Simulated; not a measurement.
Trial structure: Sn2(CH3)2, start arrangement: cis-bent.

```xyz
10

Sn    -1.6863     0.0000    -1.3900
Sn    -1.6863     0.0000     1.3900
C      0.1842     0.0000    -2.4650
H      1.0127     0.0000    -1.7561
H      0.2447    -0.8929    -3.0923
H      0.2447     0.8929    -3.0923
C      0.1842     0.0000     2.4650
H     -0.0113     0.0000     3.5378
H      0.7567    -0.8929     2.2015
H      0.7567     0.8929     2.2015
```
Charge 0, spin multiplicity 1.

Q: Where does a relaxation with B3LYP (VWN5)-D3(BJ)/def2-TZVP with def2 ECPs, restricted take it?

A: After 11 energy evaluations the energy has fallen by 57.9 kJ/mol and the network of the start is kept, and the end is three-dimensional, 9 bonds (2 C with 4 neighbours, 2 Sn with 2 neighbours). The end point (Cs): saddle of order 2, 85i, 68i cm⁻¹. The lowest imaginary mode moves mainly H6, H5, H4. The symmetry of the start probably held the run here.
Pushed off the saddle, the structure relaxes by a further 42.2 kJ/mol and now the bonds are those of the previous point: three-dimensional, 9 bonds (2 C with 4 neighbours, 2 Sn with 2 neighbours) (now against before: Sn–Sn 2.79 against 3.11 Å; C–Sn 2.30 against 2.22 Å; sorted bond angles differing by up to 29°; C–Sn–Sn–C torsions 92° against 0°). The end point (C2): minimum.

Final geometry:
```xyz
10

Sn    -1.4202     1.1388    -0.6867
Sn    -1.2859    -1.2629     0.7176
C      0.1335    -0.2866    -1.6148
H      0.3365    -1.3013    -1.2329
H     -0.1878    -0.4012    -2.6514
H      1.0796     0.2523    -1.5780
C      0.1411     0.3092     1.6116
H     -0.1664     0.3931     2.6554
H      1.1344    -0.1344     1.5530
H      0.2350     1.3385     1.2262
```

Spin–orbit coupling is left out, which matters for heavy atoms. Bonds are judged by distance (1.2 times the sum of covalent radii, 1.32 for bridging hydrogen, 1.5 where pieces are held stiffly; atoms across a flat four-ring of two O, N, S or halogen bridges, and doubly bridged s-block atoms, are not joined).
